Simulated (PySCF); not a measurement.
CH5F3Si2, SMILES C[Si@H](F)[SiH](F)F. Atoms are numbered in the order given.

```xyz
11

C     -2.1908     0.8720    -0.6942
Si    -0.9660    -0.4990    -0.3952
F     -1.5613    -1.5318     0.7234
Si     1.0383     0.3605     0.4617
F      1.4761     1.5729    -0.5258
F      2.2133    -0.7518     0.3928
H     -3.1316     0.4758    -1.1063
H     -2.4215     1.4130     0.2361
H     -1.7729     1.5920    -1.4162
H     -0.7000    -1.2754    -1.6409
H      1.0058     0.8977     1.8482
```

Geometry: PBE0-D3(BJ)/def2-SVP. The structure was generated by enumeration; whether it is a known compound was not checked. Other conformers were not sampled.

All values below come from PySCF with PBE/def2-TZVP.

ESP charges are fitted to the potential on shells at 1.4 to 2.0 van der Waals radii. Atomic charges (e):

| atom | IAO | Löwdin | ESP fit | Mulliken | meta-Löwdin |
|---|---|---|---|---|---|
| C1 | -0.75 | -0.46 | -0.63 | -0.48 | -0.61 |
| Si2 | 0.90 | 0.08 | 0.51 | (withheld) | 0.78 |
| F3 | -0.52 | 0.00 | -0.27 | -0.30 | -0.49 |
| Si4 | 1.15 | -0.01 | 0.43 | (withheld) | 1.03 |
| F5 | -0.52 | 0.01 | -0.22 | -0.28 | -0.48 |
| F6 | -0.51 | 0.02 | -0.22 | -0.27 | -0.47 |
| H7 | 0.17 | 0.14 | 0.20 | (withheld) | 0.14 |
| H8 | 0.17 | 0.14 | 0.18 | (withheld) | 0.14 |
| H9 | 0.18 | 0.14 | 0.16 | (withheld) | 0.15 |
| H10 | -0.12 | -0.02 | -0.08 | (withheld) | -0.09 |
| H11 | -0.14 | -0.04 | -0.05 | -0.04 | -0.11 |

### Question
What belongs in the gaps? (The exact figures need the calculation; the answer reports its results.)

### Answer

- Si2, Mulliken: 0.38
- Si4, Mulliken: 0.58
- H7, Mulliken: 0.15
- H8, Mulliken: 0.14
- H9, Mulliken: 0.15
- H10, Mulliken: -0.03

### Question
Give the Mayer and Wiberg (Löwdin basis) orders of the bonds. (Estimate from the structure and the level; the computed values follow.)

### Answer

```json
[
 {"bond": "C1–Si2", "Mayer": "1.01", "Wiberg": "1.26"},
 {"bond": "Si2–F3", "Mayer": "1.10", "Wiberg": "1.70"},
 {"bond": "Si2–Si4", "Mayer": "0.90", "Wiberg": "1.01"},
 {"bond": "Si4–F5", "Mayer": "1.13", "Wiberg": "1.74"},
 {"bond": "Si4–F6", "Mayer": "1.14", "Wiberg": "1.75"},
 {"bond": "C1–H7", "Mayer": "0.94", "Wiberg": "0.89"},
 {"bond": "C1–H8", "Mayer": "0.94", "Wiberg": "0.89"},
 {"bond": "C1–H9", "Mayer": "0.93", "Wiberg": "0.89"},
 {"bond": "Si2–H10", "Mayer": "0.91", "Wiberg": "0.90"},
 {"bond": "Si4–H11", "Mayer": "0.90", "Wiberg": "0.93"}
]
```
